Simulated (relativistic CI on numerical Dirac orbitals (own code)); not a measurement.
Slater and spin-orbit integrals, Bh57+

Method of calculation: Dirac-Coulomb-Breit CI, KLI orbitals optimised for each configuration, model QED (radiative potential, 1s self-energy scaled to tabulated hydrogen-like ionisation energies), unscaled Slater integrals (own radial code, finite nucleus).

Slater integrals F^k, G^k are unscaled and averaged over j, outside the closed core [Ar] 3d10; ζ comes from projecting the Hamiltonian with its Breit term on Σ l·s of the shell.

- 4s2 4p6 4d10 4f4: F^2(4f,4f) = 443500, F^4(4f,4f) = 291480, F^6(4f,4f) = 213970, ζ(4f) = 79209 cm⁻¹; <r>(4f) = 0.241, <r^2>(4f) = 0.06578 (bohr units).
- 4s2 4p6 4d10 4f3 5s: F^2(4f,4f) = 445830, F^4(4f,4f) = 293090, F^6(4f,4f) = 215180, ζ(4f) = 80190, G^3(4f,5s) = 59607 cm⁻¹; <r>(4f) = 0.2399, <r^2>(4f) = 0.06518, <r>(5s) = 0.4214, <r^2>(5s) = 0.1988 (bohr units).
- 4s2 4p5 4d10 4f5: ζ(4p) = 3.4099e+06, F^2(4f,4f) = 442950, F^4(4f,4f) = 291100, F^6(4f,4f) = 213680, F^2(4p,4f) = 393480, G^2(4p,4f) = 306630, G^4(4p,4f) = 226160, ζ(4f) = 78586 cm⁻¹; <r>(4p) = 0.2565, <r^2>(4p) = 0.07512, <r>(4f) = 0.2413, <r^2>(4f) = 0.06593 (bohr units).

Averages of the first 10 configurations, taken without configuration mixing, which lowers the lowest level and can move excited configurations by several eV; other configurations of the list can lie among them:

| Configuration | Parity | States | Average energy above the lowest level (eV) |
| --- | --- | --- | --- |
| 4s2 4p6 4d10 4f4 | even | 1001 | 90.4 |
| 4s2 4p6 4d10 4f3 5s | odd | 728 | 713.8 |
| 4s2 4p5 4d10 4f5 | even | 12012 | 1174.0 |
| 4s2 4p6 4d10 4f2 5s2 | even | 91 | 1356.2 |
| 4s 4p6 4d10 4f5 | odd | 4004 | 1821.1 |
| 4s2 4p6 4d10 4f2 5s 5p | odd | 1092 | 1626.3 |
| 4s2 4p6 4d10 4f3 5d | odd | 3640 | 1257.3 |
| 4s2 4p6 4d9 4f3 5s2 | odd | 3640 | 1808.7 |
| 4s2 4p6 4d10 4f2 5p2 | even | 1365 | 1906.2 |
| 4s2 4p6 4d10 4f3 6s | odd | 728 | 1735.2 |

Time and hardware: the calculation behind this took 3.2 s on one thread (processor not recorded).
